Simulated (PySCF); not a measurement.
## How methods differ on the ionisation energy of Am⁹³⁺

Am⁹³⁺ 1s2 → Am⁹⁴⁺ 1s1 [1s1/2^1, M_J = 1/2], as a difference of total energies. Computed with PySCF 2.14 in an uncontracted even-tempered set (14 s from 400 bohr⁻², ratio 2.4; 12 p from 520 bohr⁻², ratio 2.4; 3 d from 1600 bohr⁻², ratio 2.6; 3 f from 2400 bohr⁻², ratio 2.6), with the two-component X2C-1e Hamiltonian. Correlated levels: nothing frozen; the 26 highest virtual spinors dropped. "Screened" scales the spin-orbit matrix elements by Boettger's factors to mimic the two-electron term; Breit and QED terms are absent.

```json
{"method": "GHF (screened spin-orbit)", "ionisation energy (eV)": "140226.8"}
{"method": "GMP2 (screened spin-orbit)", "ionisation energy (eV)": "140229.6"}
{"method": "GHF (bare spin-orbit)", "ionisation energy (eV)": "140226.8"}
{"method": "GMP2 (bare spin-orbit)", "ionisation energy (eV)": "140229.6"}
```

**Question.** How much does correlation contribute at GMP2 (bare spin-orbit)?

**Answer.** 140229.6 − (140226.8) = 2.8 eV, measured against GHF (bare spin-orbit).

For this ion Breit and QED terms and the two-electron picture change, all absent here, outweigh the correlation shift from GHF to GMP2.

For comparison: 139769.5 ± 0.7 eV (theoretical estimate listed by NIST; NIST Atomic Spectra Database, ionization energies).
